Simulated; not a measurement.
**Nudged elastic band run: FH8NO2Si**

The input (input.yaml):

```yaml
crystal:
  periodic: [false, false, false]
  atoms:
    - { symbol: Si, position_ang: [0.448411, 0.773676, -0.857375] }
    - { symbol: F, position_ang: [-0.197365, -0.863581, -0.97549] }
    - { symbol: H, position_ang: [1.519445, 0.880602, 0.193904] }
    - { symbol: H, position_ang: [-0.357881, 1.958986, -1.272965] }
    - { symbol: O, position_ang: [1.347649, 0.668056, -2.356658] }
    - { symbol: H, position_ang: [-0.705848, -0.12251, 1.383321] }
    - { symbol: "N", position_ang: [-0.90737, 0.746013, 0.855234] }
    - { symbol: H, position_ang: [-0.299162, -1.846361, 0.436652] }
    - { symbol: O, position_ang: [-0.367319, -1.880148, 1.42163] }
    - { symbol: H, position_ang: [1.886683, -0.108705, -2.581307] }
    - { symbol: H, position_ang: [-0.776545, 1.57685, 1.429818] }
    - { symbol: H, position_ang: [-1.868155, 0.712263, 0.51623] }
    - { symbol: H, position_ang: [0.277555, -2.494944, 1.807006] }
basis:
  gaussian: { orbitals: "6-31G" }
hamiltonian:
  xc: b3lyp
  dispersion: d4
neb:
  order_check: false
  images: 9
  f_tol: 0.05
  max_iterations: 19
  final_atoms:
    - { symbol: Si, position_ang: [0.25213078, 1.36548649, -0.72161825] }
    - { symbol: F, position_ang: [1.57050606, -1.77086406, -0.50846312] }
    - { symbol: H, position_ang: [1.54437105, 1.76534325, -0.069021] }
    - { symbol: H, position_ang: [-0.40250553, 2.48940304, -1.45816744] }
    - { symbol: O, position_ang: [0.34744234, 0.07240705, -1.81572833] }
    - { symbol: H, position_ang: [-0.5967254, -0.65811775, 0.92803976] }
    - { symbol: "N", position_ang: [-0.79328931, 0.9216853, 0.72236758] }
    - { symbol: H, position_ang: [0.79656167, -1.86137239, 0.18698269] }
    - { symbol: O, position_ang: [-0.29795196, -1.65058144, 0.97797982] }
    - { symbol: H, position_ang: [0.86338759, -0.73965069, -1.55095539] }
    - { symbol: H, position_ang: [-0.4780642, 1.29717635, 1.61501727] }
    - { symbol: H, position_ang: [-1.79478511, 1.0664768, 0.61111215] }
    - { symbol: H, position_ang: [-1.01097998, -2.29719493, 1.08245426] }
  initial_path:
    images:
      - { positions_ang: [[0.448411, 0.773676, -0.857375], [-0.197365, -0.863581, -0.97549], [1.519445, 0.880602, 0.193904], [-0.357881, 1.958986, -1.272965], [1.347649, 0.668056, -2.356658], [-0.705848, -0.12251, 1.383321], [-0.90737, 0.746013, 0.855234], [-0.299162, -1.846361, 0.436652], [-0.367319, -1.880148, 1.42163], [1.886683, -0.108705, -2.581307], [-0.776545, 1.57685, 1.429818], [-1.868155, 0.712263, 0.51623], [0.277555, -2.494944, 1.807006]] }
      - { positions_ang: [[0.4994414, 0.81756488, -0.82272325], [0.06059103, -0.87741691, -0.83858387], [1.60284845, 0.92680125, 0.16980728], [-0.24033572, 2.04104878, -1.20087586], [1.17148578, 0.64014713, -2.32737191], [-0.75606462, -0.24072723, 1.29931327], [-0.91491468, 0.71061649, 0.80026181], [-0.1732262, -1.79645299, 0.42161357], [-0.4167001, -1.89056873, 1.36576668], [1.64212508, -0.15974392, -2.56247973], [-0.80271791, 1.49624052, 1.42112582], [-1.85251302, 0.72399306, 0.42648826], [0.18007852, -2.39130533, 1.84765793]] }
      - { positions_ang: [[0.55047179, 0.86145377, -0.7880715], [0.31854706, -0.89125282, -0.70167774], [1.68625191, 0.9730005, 0.14571057], [-0.12279044, 2.12311155, -1.12878673], [0.99532256, 0.61223826, -2.29808581], [-0.80628124, -0.35894447, 1.21530554], [-0.92245937, 0.67521998, 0.74528963], [-0.04729039, -1.74654498, 0.40657514], [-0.46608121, -1.90098946, 1.30990335], [1.39756715, -0.21078283, -2.54365246], [-0.82889082, 1.41563104, 1.41243363], [-1.83687104, 0.73572312, 0.33674652], [0.08260203, -2.28766667, 1.88830986]] }
      - { positions_ang: [[0.60150219, 0.90534265, -0.75341975], [0.57650309, -0.90508872, -0.56477161], [1.76965536, 1.01919974, 0.12161385], [-0.00524516, 2.20517433, -1.05669759], [0.81915934, 0.58432939, -2.26879972], [-0.85649786, -0.4771617, 1.13129782], [-0.93000405, 0.63982348, 0.69031744], [0.07864541, -1.69663697, 0.39153671], [-0.51546231, -1.91141019, 1.25404003], [1.15300923, -0.26182175, -2.5248252], [-0.85506373, 1.33502156, 1.40374145], [-1.82122906, 0.74745318, 0.24700478], [-0.01487445, -2.184028, 1.92896179]] }
      - { positions_ang: [[0.65253258, 0.94923153, -0.718768], [0.83445912, -0.91892463, -0.42786548], [1.85305882, 1.06539899, 0.09751714], [0.11230012, 2.28723711, -0.98460846], [0.64299611, 0.55642052, -2.23951362], [-0.90671448, -0.59537894, 1.04729009], [-0.93754873, 0.60442697, 0.63534525], [0.20458122, -1.64672896, 0.37649828], [-0.56484342, -1.92183093, 1.1981767], [0.90845131, -0.31286066, -2.50599793], [-0.88123663, 1.25441209, 1.39504926], [-1.80558708, 0.75918324, 0.15726305], [-0.11235094, -2.08038934, 1.96961372]] }
      - { positions_ang: [[0.70356298, 0.99312041, -0.68411624], [1.09241515, -0.93276054, -0.29095935], [1.93646227, 1.11159824, 0.07342042], [0.2298454, 2.36929989, -0.91251932], [0.46683289, 0.52851165, -2.21022753], [-0.9569311, -0.71359617, 0.96328236], [-0.94509341, 0.56903046, 0.58037307], [0.33051702, -1.59682095, 0.36145984], [-0.61422452, -1.93225166, 1.14231338], [0.66389338, -0.36389958, -2.48717066], [-0.90740954, 1.17380261, 1.38635708], [-1.78994509, 0.7709133, 0.06752131], [-0.20982742, -1.97675067, 2.01026565]] }
      - { positions_ang: [[0.61327654, 1.06759363, -0.69161665], [1.18803333, -1.10038124, -0.3344601], [1.85804402, 1.24234724, 0.04493214], [0.10337521, 2.39332052, -1.02164895], [0.44295478, 0.43729073, -2.13132769], [-0.88488996, -0.70250049, 0.95623384], [-0.91473259, 0.63956143, 0.60877197], [0.42372595, -1.64973124, 0.32656441], [-0.55097001, -1.87591761, 1.10944666], [0.70379222, -0.4390498, -2.29992761], [-0.82154047, 1.19847735, 1.43208912], [-1.7909131, 0.830026, 0.17623948], [-0.37005793, -2.04083952, 1.82470337]] }
      - { positions_ang: [[0.5229901, 1.14206684, -0.69911705], [1.28365151, -1.26800195, -0.37796086], [1.77962578, 1.37309624, 0.01644385], [-0.02309498, 2.41734115, -1.13077857], [0.41907667, 0.34606981, -2.05242785], [-0.81284882, -0.6914048, 0.94918532], [-0.88437177, 0.7100924, 0.63717087], [0.51693488, -1.70264152, 0.29166898], [-0.4877155, -1.81958357, 1.07657995], [0.74369106, -0.51420002, -2.11268455], [-0.7356714, 1.2231521, 1.47782115], [-1.7918811, 0.8891387, 0.28495764], [-0.53028844, -2.10492838, 1.63914109]] }
      - { positions_ang: [[0.43270366, 1.21654006, -0.70661745], [1.3792697, -1.43562265, -0.42146161], [1.70120754, 1.50384525, -0.01204443], [-0.14956516, 2.44136178, -1.23990819], [0.39519856, 0.25484889, -1.97352801], [-0.74080768, -0.68030912, 0.9421368], [-0.85401095, 0.78062336, 0.66556978], [0.61014381, -1.75555181, 0.25677355], [-0.42446098, -1.76324953, 1.04371324], [0.78358991, -0.58935025, -1.9254415], [-0.64980234, 1.24782685, 1.52355319], [-1.7928491, 0.9482514, 0.39367581], [-0.69051895, -2.16901723, 1.45357881]] }
      - { positions_ang: [[0.34241722, 1.29101327, -0.71411785], [1.47488788, -1.60324336, -0.46496237], [1.62278929, 1.63459425, -0.04053272], [-0.27603535, 2.46538241, -1.34903782], [0.37132045, 0.16362797, -1.89462817], [-0.66876654, -0.66921344, 0.93508828], [-0.82365013, 0.85115433, 0.69396868], [0.70335274, -1.8084621, 0.22187812], [-0.36120647, -1.70691548, 1.01084653], [0.82348875, -0.66450047, -1.73819844], [-0.56393327, 1.2725016, 1.56928523], [-1.79381711, 1.0073641, 0.50239398], [-0.85074947, -2.23310608, 1.26801653]] }
      - { positions_ang: [[0.25213078, 1.36548649, -0.72161825], [1.57050606, -1.77086406, -0.50846312], [1.54437105, 1.76534325, -0.069021], [-0.40250553, 2.48940304, -1.45816744], [0.34744234, 0.07240705, -1.81572833], [-0.5967254, -0.65811775, 0.92803976], [-0.79328931, 0.9216853, 0.72236758], [0.79656167, -1.86137239, 0.18698269], [-0.29795196, -1.65058144, 0.97797982], [0.86338759, -0.73965069, -1.55095539], [-0.4780642, 1.29717635, 1.61501727], [-1.79478511, 1.0664768, 0.61111215], [-1.01097998, -2.29719493, 1.08245426]] }
```

Run as:

```bash
$ dft run input.yaml --threads 1 --pin off --max-ram 2048MiB --backend cpu --events-out ev --progress --plain --runs-dir out
```

Output, in part (warnings, iteration lines, the closing report on the highest movable image, with atoms numbered from 0):

```
NEB end point (image 0): max|allowed force component| = 1.276e-2 eV/Å (the criterion of neb.relax_end_points is 1.000e-2)
NEB end point (image 10): max|allowed force component| = 1.590e-2 eV/Å (the criterion of neb.relax_end_points is 1.000e-2)
NEB iter   1: max|band force component| = 5.858e1 eV/Å  barrier→ = 8.3585 eV  barrier← = 8.0861 eV  Δτ_max = 0.2000 Å  (277 SCF iters)
NEB iter   2: max|band force component| = 9.451e0 eV/Å  barrier→ = 1.5060 eV  barrier← = 1.2335 eV  Δτ_max = 0.1932 Å  (264 SCF iters)
NEB iter   3: max|band force component| = 4.730e0 eV/Å  barrier→ = 0.8452 eV  barrier← = 0.5728 eV  Δτ_max = 0.2000 Å  (265 SCF iters)
NEB iter   4: max|band force component| = 2.638e0 eV/Å  barrier→ = 0.7079 eV  barrier← = 0.4355 eV  Δτ_max = 0.2000 Å  (258 SCF iters)
NEB iter   5: max|band force component| = 7.728e-1 eV/Å  barrier→ = 0.6925 eV  barrier← = 0.4200 eV  Δτ_max = 0.1962 Å  (261 SCF iters)
NEB iter   6: max|band force component| = 8.806e-1 eV/Å  barrier→ = 0.6182 eV  barrier← = 0.3458 eV  Δτ_max = 0.1009 Å  (263 SCF iters)
NEB iter   7: max|band force component| = 6.573e-1 eV/Å  barrier→ = 0.5776 eV  barrier← = 0.3051 eV  Δτ_max = 0.1004 Å  (261 SCF iters)
NEB iter   8: max|band force component| = 4.253e-1 eV/Å  barrier→ = 0.5470 eV  barrier← = 0.2746 eV  CI = image 6  Δτ_max = 0.1010 Å  (262 SCF iters)
NEB iter   9: max|band force component| = 3.131e-1 eV/Å  barrier→ = 0.5905 eV  barrier← = 0.3181 eV  CI = image 6  Δτ_max = 0.0993 Å  (264 SCF iters)
NEB iter  10: max|band force component| = 2.270e-1 eV/Å  barrier→ = 0.5704 eV  barrier← = 0.2980 eV  CI = image 6  Δτ_max = 0.0989 Å  (239 SCF iters)
NEB iter  11: max|band force component| = 2.273e-1 eV/Å  barrier→ = 0.5398 eV  barrier← = 0.2674 eV  CI = image 6  Δτ_max = 0.0981 Å  (264 SCF iters)
NEB iter  12: max|band force component| = 5.164e-1 eV/Å  barrier→ = 0.5572 eV  barrier← = 0.2847 eV  CI = image 6  Δτ_max = 0.0501 Å  (260 SCF iters)
NEB iter  13: max|band force component| = 5.417e-1 eV/Å  barrier→ = 0.5656 eV  barrier← = 0.2932 eV  CI = image 6  Δτ_max = 0.1009 Å  (261 SCF iters)
NEB iter  14: max|band force component| = 2.412e-1 eV/Å  barrier→ = 0.5612 eV  barrier← = 0.2888 eV  CI = image 6  Δτ_max = 0.0363 Å  (252 SCF iters)
NEB iter  15: max|band force component| = 8.199e-2 eV/Å  barrier→ = 0.5564 eV  barrier← = 0.2839 eV  CI = image 6  Δτ_max = 0.0247 Å  (225 SCF iters)
NEB iter  16: max|band force component| = 4.113e-2 eV/Å  barrier→ = 0.5548 eV  barrier← = 0.2823 eV  CI = image 6  Δτ_max = 0.0000 Å  (463 SCF iters)
Total energy: -16307.94402467 eV, -599.3058889850 hartree
Atom 0 at     0.576154     1.165154    -0.642999 Å, force     0.015291    -0.012038     0.031909 eV/Å
Atom 1 at     1.136711    -1.240817    -0.594111 Å, force    -0.005314     0.001092     0.016605 eV/Å
Atom 2 at     1.803876     1.151638     0.199748 Å, force     0.002530     0.015326     0.003508 eV/Å
Atom 3 at     0.166172     2.593275    -0.883590 Å, force    -0.006302    -0.011968    -0.001509 eV/Å
Atom 4 at     0.346626     0.417171    -2.160011 Å, force    -0.021606    -0.013999    -0.050027 eV/Å
Atom 5 at    -0.729807    -0.359588     0.946878 Å, force    -0.006794     0.005789     0.006359 eV/Å
Atom 6 at    -0.877169     0.659807     0.525135 Å, force     0.006667     0.004844    -0.010935 eV/Å
Atom 7 at     0.332880    -1.764228     0.363018 Å, force    -0.007558    -0.013607     0.014586 eV/Å
Atom 8 at    -0.409303    -1.755069     1.126890 Å, force    -0.010343     0.004974    -0.026632 eV/Å
Atom 9 at     0.626929    -0.536237    -2.024980 Å, force     0.017303     0.021947    -0.000560 eV/Å
Atom 10 at    -1.005749     1.341152     1.275603 Å, force     0.011250    -0.005958     0.007818 eV/Å
Atom 11 at    -1.732791     0.631630    -0.035951 Å, force    -0.005168    -0.000455     0.006012 eV/Å
Atom 12 at    -0.234431    -2.303692     1.904371 Å, force     0.010044     0.004052     0.002866 eV/Å
Dipole moment:    -0.547691     0.439415     1.027844 e Å
```

The run converged. A vibrational analysis at the climbing image gives one clearly imaginary mode, 168i cm⁻¹: a first-order saddle point. The orbitals stay closed-shell, which can raise the energy where a bond breaks towards radicals; this wasn't checked here. Limits of this set-up: no polarisation functions.

Final band (atoms are numbered from 1 in the order of the input):

| image | path coordinate (Å) | energy (kcal/mol) | Si1–F2 (Å) | H6–N7 (Å) | H8–O9 (Å) |
| --- | --- | --- | --- | --- | --- |
| 0 | 0.00 | 0.0 | 1.76 | 1.04 | 0.99 |
| 1 | 0.61 | 0.8 | 1.78 | 1.04 | 0.99 |
| 2 | 1.23 | 2.5 | 1.80 | 1.04 | 0.99 |
| 3 | 1.84 | 3.8 | 1.83 | 1.05 | 1.00 |
| 4 | 2.46 | 4.6 | 1.85 | 1.05 | 1.00 |
| 5 | 3.07 | 7.3 | 1.96 | 1.07 | 1.01 |
| 6 | 3.68 | 12.8 | 2.47 | 1.11 | 1.07 |
| 7 | 4.45 | 8.7 | 3.04 | 1.50 | 1.31 |
| 8 | 5.21 | 6.5 | 3.44 | 1.57 | 1.36 |
| 9 | 5.97 | 6.4 | 3.46 | 1.59 | 1.36 |
| 10 | 6.73 | 6.3 | 3.41 | 1.61 | 1.37 |

Time of the run: 15 min on 1 thread of Intel(R) Xeon(R) Platinum 8259CL CPU @ 2.50GHz (Skylake/Cascade Lake), on a shared host, peak memory 0.17 GiB.
